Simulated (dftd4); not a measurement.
C$_{5}$H$_{5}$In, singlet, geometry from GFN2-xTB (such geometries of metal compounds can be far from the true shape); D4 for b3lyp (dftd4).

Input for dftd4:
```
$ dftd4 mol.xyz --func b3lyp --charge 0 --json dftd4.json --noedisp

# file mol.xyz
11

In     0.67888364     0.06652861    -0.69612071
C     -0.46143151    -1.12339563     1.33101063
C     -1.46846475    -0.97907176     0.36270627
C     -1.74447993     0.39106146     0.22447001
C     -0.90803345     1.09352650     1.10733967
C     -0.11506591     0.15754054     1.79121939
H     -0.10797184    -2.05865723     1.74028790
H     -2.02090592    -1.78450338    -0.09907782
H     -2.54521715     0.81816594    -0.36166782
H     -0.95632523     2.15255020     1.31540836
H      0.54997521     0.37457570     2.61448844
```

Problem. Write the output that dftd4 gives for this input, abridged.

Solution. 
```
                    ____  _____ _____     ____  _  _
      -------------|  _ \|  ___|_   _|---|  _ \| || |------------
     |             | | | | |_    | | ___ | | | | || |_           |
     |             | |_| |  _|   | ||___|| |_| |__   _|          |
     |             |____/|_|     |_|     |____/   |_|            |
     |             ===================================           |
     |            E. Caldeweyher, S. Ehlert & S. Grimme          |
     |          Mulliken Center for Theoretical Chemistry        |
     |                    University of Bonn                     |
      -----------------------------------------------------------

Rational (Becke-Johnson) damping: b3lyp-D4-ATM
---------------------
  s6         1.0000
  s8         2.0293
  s9         1.0000
  a1         0.4087
  a2         4.5381
 alp        16.0000
--------------------

Dispersion energy:      -1.8192594225960E-02 Eh

[Info] JSON dump of results written to 'dftd4.json'
```
